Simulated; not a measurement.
Values are calculated unless marked as measured or tabulated.
Species: the zirconium ion Zr2+. Configuration: [Kr] 4d2. Code: a radial shooting solver on a logarithmic mesh with Libxc functionals. Model: scalar-relativistic Kohn-Sham, PBE, spin-polarised, spherical densities, point nucleus; open shells are filled with parallel spins first (spin-orbit coupling, left out, can overturn this in heavy ions).

Radial electron density D(r) = 4 pi r^2 rho(r):

| r (bohr) | D(r) (e/bohr) | spin D(r) |
|---|---|---|
| 0.002219 | 2.915 | -0.0000657 |
| 0.00296 | 4.765 | -0.000107 |
| 0.003947 | 7.637 | -0.000172 |
| 0.005223 | 11.78 | -0.000264 |
| 0.006966 | 17.78 | -0.000398 |
| 0.009291 | 25.62 | -0.000574 |
| 0.01229 | 34.48 | -0.000778 |
| 0.0164 | 43.30 | -0.00101 |
| 0.02187 | 49.24 | -0.00125 |
| 0.02917 | 49.89 | -0.00160 |
| 0.03859 | 45.89 | -0.00221 |
| 0.05147 | 42.29 | -0.00304 |
| 0.06865 | 46.25 | -0.00211 |
| 0.09083 | 56.65 | 0.00712 |
| 0.1211 | 61.38 | 0.0382 |
| 0.1616 | 50.66 | 0.101 |
| 0.2138 | 38.11 | 0.174 |
| 0.2852 | 40.48 | 0.206 |
| 0.3803 | 45.65 | 0.140 |
| 0.5032 | 33.87 | 0.0226 |
| 0.6712 | 15.95 | 0.0212 |
| 0.8952 | 9.566 | 0.330 |
| 1.184 | 9.103 | 0.848 |
| 1.58 | 6.018 | 1.14 |
| 2.107 | 2.373 | 0.895 |
| 2.788 | 0.6737 | 0.445 |
| 3.718 | 0.1441 | 0.130 |
| 4.959 | 0.01951 | 0.0193 |
| 6.562 | 0.001181 | 0.00118 |

D(r) has 3 maxima, at r = 0.0261, 0.115, 0.368 bohr, and minima at 0.0527, 0.235 bohr, inside which lie 2.04, 11.07 electrons.

Time and hardware: the run behind this needed 0.17 s of wall time on one thread (processor not recorded).
